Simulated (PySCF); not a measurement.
Removing an electron from Au(CO)(SMe)

Au(CO)(SMe), C2H3AuOS (singlet state).
Cartesian coordinates in Å at the PBE0-D3(BJ)/def2-SVP level; atoms count from 1:
```
atom  x, y, z in Å
Au1    0.4723   -0.9016    1.0567
C2     0.4041   -1.0191    2.9850
O3     0.3538   -1.0669    4.1158
S4     0.5823   -0.8135   -1.2197
C5    -0.3174    0.7171   -1.6465
H6    -1.3640    0.6852   -1.3147
H7    -0.3034    0.7896   -2.7431
H8     0.1723    1.6092   -1.2334
```

Level: CAM-B3LYP/def2-SVPD (PySCF). Frontier orbitals with their largest atomic shares (Löwdin; up to four atoms above 4 %):

| orbital | ε (eV) | main atoms |
| --- | --- | --- |
| HOMO−3 | -11.24 | Au1 54 %, S4 14 %, C5 14 %, C2 8 % |
| HOMO−2 | -10.50 | Au1 50 %, S4 28 %, C5 12 %, C2 6 % |
| HOMO−1 | -8.78 | S4 60 %, Au1 20 %, C5 12 % |
| HOMO | -7.45 | ? |
| LUMO | -1.30 | C2 39 %, Au1 27 %, O3 26 %, S4 5 % |
| LUMO+1 | -1.10 | C2 40 %, O3 27 %, Au1 25 %, S4 6 % |
| LUMO+2 | 1.13 | S4 31 %, Au1 28 %, C5 12 %, C2 9 % |

Problem. What vertical ionisation energy does ΔSCF give, and how far is −ε(HOMO) from it?

Solution. ΔSCF: 8.17 eV (788 kJ/mol; threshold wavelength 152 nm); ⟨S²⟩ of the doublet left behind is 0.754, against 0.75 for a pure doublet. −ε(HOMO) is 7.45 eV, 0.72 eV below it. In exact Kohn–Sham theory the two would be equal; CAM-B3LYP (range-separated hybrid) falls short of its own ΔSCF value by 9 %.

Problem. On which atoms does the HOMO lie?

Solution. S4 (sulfur bonded to Au and C) 72 %, C5 (carbon bonded to S and 3 H) 11 %, Au1 (gold bonded to C and S) 9 %, so more than half of it is on one atom. The HOMO−1 lies 1.33 eV lower.

Problem. And the vertical electron affinity, the fundamental gap, Mulliken's electronegativity and the hardness (with the factor ½)?

Solution. EA = 0.54 eV by ΔSCF (−ε(LUMO) = 1.30 eV). IE − EA = 7.63 eV against an orbital gap of 6.15 eV; (IE + EA)/2 = 4.36 eV; (IE − EA)/2 = 3.81 eV.

Problem. What kinetic energy would electrons from this vertical process carry with 118.2 nm light (10.49 eV)?

Solution. 10.49 − 8.17 = 2.32 eV.

Problem. With α = 85.0 au, estimate the like-pair dispersion coefficient by London's formula C6 = (3/4)α²I.

Solution. I = 0.3003 Eh, so C6 ≈ 1630 au, a rough estimate.

Geometry: PBE0-D3(BJ)/def2-SVP; no solvent, vibrations or thermal averaging. Atoms past krypton carry effective core potentials; spin–orbit coupling is left out.

The TDDFT CAM-B3LYP/def2-SVPD run behind this (8 atoms in its input) took 31 s of wall time on one thread (processor not recorded).
